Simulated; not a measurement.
Reactions of CH$_{6}$MgOSi, SMILES `[CH3][Mg][O][SiH3]`.

Calculated with an electronic-structure code (gas phase, PBE0-D4/def2-TZVP geometries, no zero-point term in ΔE). CBS: MP2 limit from def2 TZ/QZ plus the TZ coupled-cluster correction, frozen cores. This one scheme is used for every species. Functionals use def2-TZVPP. def2 core potentials past Kr. For Ga, Ge, In, Mg outer-core shells are correlated without core-valence functions, which leaves a few kJ/mol of doubt a bond. Scalar relativity is left out up to krypton. Each species was taken in one conformer, which may not be the lowest.

| reaction | ωB97X-V (kJ/mol) | PBE0-D4 (kJ/mol) | HF/CBS(def2) (kJ/mol) |
| --- | --- | --- | --- |
| `[CH3][Mg][O][SiH3]` + H₂O → `[CH3][Mg][OH]` + `O[SiH3]` | 36 | 38 | 41 |
| `[CH3][Mg][O][SiH3]` + `[SH][AlH][SH]` → `[SiH3][S][AlH][SH]` + `[CH3][Mg][OH]` | 61 | 51 | 89 |
| `[CH3][Mg][O][SiH3]` + `F[SiH](S)[GeH3]` → `[SiH3][O][Mg][SH]` + `C[SiH](F)[GeH3]` | -81 | -77 | -99 |
| `[CH3][Mg][O][SiH3]` + `C[N](C)[In]([SH])[Cl]` → `[CH3][Mg][N](C)C` + `[SiH3][O][In]([SH])[Cl]` | 84 | 83 | 82 |
| `[CH3][Mg][O][SiH3]` + `C=CCN` → `C=CCN[SiH3]` + `[CH3][Mg][OH]` | 69 | 66 | 88 |
| `[CH3][Mg][O][SiH3]` + `O[B-]1(Cl)OC(C(F)(F)F)=CC(C(F)(F)F)=[O+]1` → `[CH3][Mg-]1[O]C(C(F)(F)F)=CC(C(F)(F)F)=[O+]1` + `OB(Cl)O[SiH3]` | -129 | -127 | -163 |
| `[CH3][Mg][O][SiH3]` + `C#[C][GeH2][OH]` → `[OH][Mg][O][SiH3]` + `C#[C][GeH2][CH3]` | -95 | -93 | -97 |
| `[CH3][Mg][O][SiH3]` + `[OH][GaH][F]` → `[CH3][MgH]` + `[OH][Ga]([F])[O][SiH3]` | 96 | 97 | 92 |
| `[CH3][Mg][O][SiH3]` + `[SiH3]OCS` → `[SiH3]OCS[SiH3]` + `[CH3][Mg][OH]` | 66 | 57 | 94 |
| `[CH3][Mg][O][SiH3]` + `C=C(S)Cl` → `C=C(Cl)S[SiH3]` + `[CH3][Mg][OH]` | 67 | 58 | 96 |

Problem. Give the CCSD(T)/CBS values in the same order. (An estimate is asked.)

Solution. The calculation gave: 44, 63, -77, 89, 74, -129, -97, 109, 69, 69 kJ/mol.

Largest T1 diagnostic: 0.015, for `O[B-]1(Cl)OC(C(F)(F)F)=CC(C(F)(F)F)=[O+]1`.

Wall times of runs on species here (3 to 19 atoms): PBE0-D4/def2-TZVPP single point (27 runs), 0.2 to 7 s each on 2 to 11 threads, plus one NVIDIA H100 GPU for 3 of the runs; PBE0-D4/def2-TZVP vibrational analysis (21 runs), 0.8 s to 4.2 min each on 2 to 4 threads. They ran on various AMD EPYC, Arm Neoverse and Intel Xeon processors (where recorded). Some hosts and some GPUs were shared, so the times are rough. The program was a development build.
